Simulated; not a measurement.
`[CH3][GeH]([Cl])[CH]=O` + `CC(=N)[SeH]` → `[CH3][GeH]([Cl])[SeH]` + `CC(=N)C=O`  (formal exchange of groups at a Ge–C bond)

Program: an electronic-structure code. Geometries: PBE0-D4/def2-TZVP. ΔE: electronic, gas phase. CCSD(T)/CBS adds triple-zeta CCSD(T) − MP2 to the extrapolated MP2 energy (def2 sets, frozen cores). Functionals use def2-TZVPP. B3LYP here is the variant with VWN-RPA as its local correlation; programs differ in this. For Ge, Se outer-core shells are correlated without core-valence functions, which leaves a few kJ/mol of doubt a bond. Scalar relativity is left out up to krypton. One conformer a species, not always the lowest.

`[CH3][GeH]([Cl])[CH]=O`:

Cartesian coordinates in Å:
```
C 1.506 0.221 0.000
Ge -0.361 0.374 0.490
Cl -1.124 2.303 -0.131
C -1.466 -0.975 -0.504
O -1.050 -2.085 -0.691
H 1.835 -0.805 0.173
H 1.630 0.462 -1.055
H 2.111 0.901 0.599
H -0.615 0.270 2.003
H -2.466 -0.666 -0.884
```

`CC(=N)[SeH]`:

Cartesian coordinates in Å:
```
C -0.648 0.165 0.805
C -0.011 0.030 -0.539
N -0.645 0.280 -1.596
Se 1.839 -0.549 -0.552
H -0.105 0.891 1.414
H -0.633 -0.791 1.334
H -1.679 0.494 0.676
H -0.098 0.149 -2.445
H 1.979 -0.669 0.904
```

`[CH3][GeH]([Cl])[SeH]`:

```xyz
9

C     1.143    0.167   -0.474
Ge   -0.582   -0.603   -0.042
Cl   -0.287   -1.824    1.722
Se   -2.212    1.034    0.364
H     1.059    0.778   -1.374
H     1.481    0.789    0.355
H     1.867   -0.632   -0.638
H    -1.170   -1.528   -1.116
H    -1.297    1.819    1.204
```

`CC(=N)C=O`:

```xyz
10

C    -1.045   -0.224    0.764
C     0.035   -0.283   -0.261
N     0.125   -1.223   -1.102
C     1.044    0.847   -0.260
O     1.954    0.898   -1.039
H    -1.625    0.699    0.661
H    -1.709   -1.079    0.660
H    -0.619   -0.217    1.772
H     0.940   -1.053   -1.701
H     0.899    1.636    0.507
```

| level | ΔE (kJ/mol) |
| --- | --- |
| ωB97X-V | -105.3 |
| B2PLYP | -101.2 |
| PBE | -93.2 |
| B3LYP | -98.9 |

(1) What does CCSD(T)/CBS give? (Best estimate.)

Largest T1 diagnostic among the species: 0.014.

Answers

(1) Computed: -104.4 kJ/mol. The listed levels differ from it by -0.9, 3.2, 11.2, 5.5 kJ/mol.

From PBE to PBE0 (25 % exact exchange), in def2-TZVPP and without D4, ΔE moves by −11.1 kJ/mol. In def2-TZVPP, CCSD(T) changes the Hartree–Fock value by +15.7 kJ/mol (the triples alone add +2.3 kJ/mol) and MP2 changes it by +14.3 kJ/mol.

CCSD(T)/CBS has its own doubt, a few kJ/mol and more with outer-core shells, so smaller differences from it don't rank the levels.

Wall times of runs on species here (9 to 10 atoms): PBE0-D4/def2-TZVPP single point (4 runs), 2.2 to 4.2 s each; wB97X-V/def2-TZVPP single point (4 runs), 5.5 to 10 s each; PBE0-D4/def2-TZVP relaxation (4 runs), 16 to 75 s each; PBE0-D4/def2-TZVP vibrational analysis (3 runs), 84 s to 2.9 min each; CCSD(T)/def2-TZVPP single point (4 runs), 86 s to 3.9 min each. They ran on 2 to 4 threads of various Arm Neoverse and Intel Xeon processors. The hosts were shared, so the times are rough. The program was a development build.
